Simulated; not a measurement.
Species: the oxygen ion O3+. Configuration: [He] 2s2 2p1.

All-electron calculation, Dirac Kohn-Sham, PBE, spin-unpolarised, spherical densities, finite nucleus; open shells fill j = l - 1/2 first; Fermi nuclear charge, rms radius 2.6991 fm. Program: a radial shooting solver on a logarithmic mesh with Libxc functionals.

Energy parts (hartree):
| part | energy |
|---|---|
| total | -71.18565 |
| kinetic | 71.18181 |
| electron-nucleus | -157.39120 |
| Hartree | 21.68712 |
| exchange-correlation | -6.66338 |

Orbitals (lengths in bohr, moments of r in powers of bohr; <r^-3> diverges for s and p1/2; r(max) is where P^2 peaks; r(90%) holds 90 % of the orbital's charge):
\begin{tabular}{lrrrrrr}
orbital & occ. & eigenvalue (hartree) & <r> & r(90%) & r(max) & <r^-3> \\ \hline
1s1/2 & 2 & -21.56349 & 0.1991 & 0.356 & 0.1291 & - \\
2s1/2 & 2 & -2.92092 & 0.9771 & 1.52 & 0.8069 & - \\
2p1/2 & 1 & -2.38835 & 0.9190 & 1.51 & 0.7044 & - \\
2p3/2 & 0 & -2.38604 & 0.9199 & 1.51 & 0.7052 & 8.431 \\
\end{tabular}

The highest occupied level is 2p1/2 at -64.990 eV. The density falls to 0.001 e/bohr^3 at r = 2.34 bohr.

The calculation behind this took 0.03 s on one thread (processor not recorded).
